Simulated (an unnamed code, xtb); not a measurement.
# Relative energy of two structures of C3H6FLi

We compare I, a singlet given by its coordinates, with II, a singlet given by its coordinates. Both are isolated molecules in the gas phase, relaxed with BLYP-D3(BJ)/def2-SVP.

I (Å):

```
atom    x (Å)    y (Å)    z (Å)
   C  -0.8260  -1.0666   0.4991
   C  -0.7545   0.4723   0.4851
   C  -0.4054   1.0784  -0.8564
   F   1.1426   0.6404  -1.1180
  Li   0.1505   0.1008  -2.4306
   H   0.1687  -1.4982   0.2614
   H  -1.1317  -1.4651   1.4885
   H  -1.5499  -1.4344  -0.2600
   H  -1.7548   0.8975   0.7361
   H  -0.0693   0.8135   1.3004
   H  -0.2768   2.1762  -0.7406
```

Close contacts (Å): C1–C2 1.54, C2–C3 1.51, C3–F4 1.63, C3–Li5 1.93, F4–Li5 1.73, C1–H6 1.11, C1–H7 1.11, C1–H8 1.11, C2–H9 1.12, C2–H10 1.12, C3–H11 1.11.

II (Å):

```xyz
11

C    -1.0885    0.1654    0.7385
C    -0.6305   -1.1996    0.2740
C    -0.2763    1.2801    0.1165
F    -0.5807    0.1936    2.3238
Li   -2.2823    0.4318    2.2496
H    -0.9718   -1.3286   -0.7766
H     0.4815   -1.3281    0.2803
H    -1.0788   -2.0295    0.8576
H     0.8273    1.0932    0.1266
H    -0.4651    2.2678    0.5847
H    -0.5866    1.3679   -0.9478
```

Close contacts (Å): C1–C2 1.51, C1–C3 1.51, C1–F4 1.66, C1–Li5 1.94, F4–Li5 1.72, C2–H6 1.11, C2–H7 1.12, C2–H8 1.11, C3–H9 1.12, C3–H10 1.11, C3–H11 1.11.

Estimate E(II) − E(I) at the level CCSD(T)/def2-SVP + ΔMP2/def2-TZVPP.

Calculated at CCSD(T)/def2-SVP + ΔMP2/def2-TZVPP: E(II) − E(I) = −2.9 kcal/mol, so structure II lies lower.

Level by level:

```tsv
level	geometry	E(II) − E(I) (kcal/mol)	departure from the last row (kcal/mol)	job, with rough time for the two
BLYP-D3(BJ)/def2-SVP	BLYP-D3(BJ)/def2-SVP	−3.4	−0.5	optimisation, 23 s
HF/def2-SVP	BLYP-D3(BJ)/def2-SVP	−2.3	+0.5	part of the CCSD(T) run
MP2/def2-SVP	BLYP-D3(BJ)/def2-SVP	−2.6	+0.3	part of the CCSD(T) run
CCSD(T)/def2-SVP	BLYP-D3(BJ)/def2-SVP	−2.7	+0.2	single point
CCSD(T)/def2-SVP + ΔMP2/def2-TZVPP	BLYP-D3(BJ)/def2-SVP	−2.9		single point, 22 s
```

None of the levels shown reverses the order. The largest departure from CCSD(T)/def2-SVP + ΔMP2/def2-TZVPP is that of HF/def2-SVP, 0.5 kcal/mol. Levels run at GFN2-xTB geometries aren't shown. The last row adds to CCSD(T) the change of the MP2 difference between the two basis sets, here −0.2 kcal/mol.

With harmonic frequencies from BLYP-D3(BJ)/def2-SVP (ideal gas, rigid rotor, one conformer each, 298.15 K, 1 atm): on the last row, ΔE + ΔZPE = −3.5, ΔH = −3.4, ΔG = −3.3 kcal/mol.

The correlated steps freeze 4 core orbitals; the last core shell of Li is correlated, in a basis made for valence electrons. Mirror images aren't counted in ΔG. Run with the unnamed code; the last row on 2 threads of Arm Neoverse V1 on a shared host.

Timing: 14 timed runs behind this (inputs of 11 atoms), on 2 threads of Arm Neoverse V1. The machines were shared, so the times are rough. The unnamed code was a development build.
